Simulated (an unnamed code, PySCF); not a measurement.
Gas-phase reaction 3 R1 → 3 P1 + P2, each structure at its B3LYP-D3(BJ)/def2-TZVP stationary point, reached from a drawn start (curvature not checked).
R1, C2H6 (SMILES CC) (charge 0, multiplicity 1):
```
atom    x (Å)    y (Å)    z (Å)
----  -------  -------  -------
C      0.0000   0.0000   0.7631
C      0.0000   0.0000  -0.7631
H      0.0000   1.0171   1.1602
H     -0.8808  -0.5086   1.1602
H      0.8808  -0.5086   1.1602
H      0.0000  -1.0171  -1.1602
H     -0.8808   0.5086  -1.1602
H      0.8808   0.5086  -1.1602
```
P1, CH4 (SMILES C) (charge 0, multiplicity 1, Z-matrix in Å and degrees):
```
C
H 1 1.0893
H 1 1.0893 2 109.47
H 1 1.0893 2 109.47 3 -120.00
H 1 1.0893 2 109.47 3 120.00
```
P2, C3H6 (SMILES C1CC1) (charge 0, multiplicity 1):
```xyz
9

C      0.85172     0.15619     0.05996
C     -0.28234    -0.79736    -0.19454
C     -0.56932     0.64118     0.13465
H      1.40362     0.05471     0.98460
H      1.45209     0.46899    -0.78359
H     -0.44913    -1.12963    -1.21024
H     -0.49760    -1.54391     0.55792
H     -0.97870     0.86777     1.10981
H     -0.93024     1.28206    -0.65837
```

P less R. No zero-point or thermal terms.

Correlated levels freeze the cores.

Codes used: unnamed code (Gaussian basis) for Hartree–Fock, density functionals and correlated methods; PySCF for the D3/D4 terms. All values are computed, each at the level named.

```tsv
level	reaction energy (kcal/mol)
SVWN5/def2-TZVPP	26.62
PBE/def2-TZVPP	22.03
BLYP/def2-TZVPP	20.50
revPBE/def2-TZVPP	19.56
B97M-V/def2-TZVPP	21.76
PBE0-D4/def2-TZVPP	24.24
SCS-MP2/cc-pVDZ	26.07
SCS-MP2/cc-pVTZ	23.56
CCSD(T)/cc-pVQZ	___
```

**Question.** What belongs in the gaps?

**Answer.** 
- CCSD(T)/cc-pVQZ, reaction energy (kcal/mol): 24.22

The unnamed code is a first-principles code.
